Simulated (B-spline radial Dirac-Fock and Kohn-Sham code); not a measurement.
ΔSCF core binding energies without Breit or QED terms, calculated with an atomic code on a B-spline grid.

A sound run for the Db⁵⁺ ion in the configuration [Rn] 5f14 (predicted ground configuration): The ground state converged in 10 iterations, with total energy -39693.80639 Ha, virial ratio 1.74836 and highest orbital energy -85.58 eV. ΔSCF binding energies: K (1s) 161973.4 eV, L3 (2p3/2) 23545.0 eV, M5 (3d5/2) 5226.0 eV.

A second run, with one unsound setting: The ground state converged in 14 iterations, with total energy -451.31268 Ha, virial ratio 33.26174 and highest orbital energy -6.71 eV. ΔSCF binding energies: K (1s) 25.62 eV, L3 (2p3/2) 25.02 eV, M5 (3d5/2) 23.81 eV.

```
iter   energy (Ha)        error
   1     -317.01497575  3.74e-01
   2     -128.03780549  2.49e+00
   3     -436.81854018  2.38e-01
   4     -447.69402740  1.46e-01
   5     -445.68667814  1.90e-01
   6     -450.77865280  5.55e-02
   7     -450.61605798  6.32e-02
   8     -451.29159227  1.03e-02
   9     -451.31233906  1.30e-03
  14     -451.31268287  8.44e-07
```

Task: Which fault fits the second run best?
A. tolerance below the noise
B. nuclear radius in wrong units
C. overfilled shell
D. functional not served

Result: B. The input had radius_factor = 100000.0: radius_factor inflates the nucleus far beyond its size, which weakens the binding of the inner electrons.
